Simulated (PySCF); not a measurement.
Br₃Zr (SMILES [Br][Zr]([Br])[Br]), doublet, at a GFN2-xTB geometry (such geometries of metal compounds can be far from the true shape) (the multiplicity is a formal guess) (core potentials on Zr); DF-HF/def2-SV(P) (PySCF).

Starting point, a job that works:

The PySCF input:
```python
from pyscf import gto, scf

mol = gto.M(
    atom='''
Zr   -0.33334341    0.30261649    0.64835859
Br   -1.62917608   -1.50443246   -0.50152266
Br    0.10141355    1.92161751   -1.21085017
Br    1.90872642   -0.76303247    0.97139158
''',
    basis='def2-sv(p)',
    ecp={'Zr': 'def2-sv(p)'},
    spin=1,
    verbose=4,
)

mf = scf.UHF(mol)
mf = mf.density_fit(auxbasis='def2-universal-jkfit')
mf.kernel()
mf.analyze()
```

It converges to -7763.02945 Eh.

Edit:
```diff
 mf = mf.density_fit(auxbasis='def2-universal-jkfit')
-mf.kernel()
-mf.analyze()
+mf.kernel
+print('E =', mf.e_tot)
```

### Question
What happens when this is run?

### Answer
mf.kernel was named but not called. No SCF is run; the script ends without an error and prints an energy of 0.

Edit:
```diff
 ''',
-    basis='def2-sv(p)',
-    ecp={'Zr': 'def2-sv(p)'},
+    basis='def2-v(p)',
+    ecp={'Zr': 'def2-v(p)'},
     spin=1,
```

### Question
What happens when this is run?

### Answer
The basis name is misspelt as def2-v(p). The program stops before any SCF cycle: `pyscf.lib.exceptions.BasisNotFoundError: def2-v(p)`.

Edit:
```diff
 mf = scf.UHF(mol)
+mf.max_cycle = 2
 mf = mf.density_fit(auxbasis='def2-universal-jkfit')
```

### Question
What does the program do after this edit?

### Answer
max_cycle is too small for the SCF. The run doesn't converge: `SCF not converged.`.

Edit:
```diff
     spin=1,
+    unit='Bohr',
 )
```

### Question
What does the program do after this edit?

### Answer
unit='Bohr' was typed over coordinates in ångström. The run ends without an error, but with the wrong result: -7756.27239 Eh against -7763.02945 Eh for the correct input (6.76 Eh). Signs: nuclear repulsion 1444.83 Eh in place of 764.57 Eh; <S^2> 0.78 in place of 0.76.
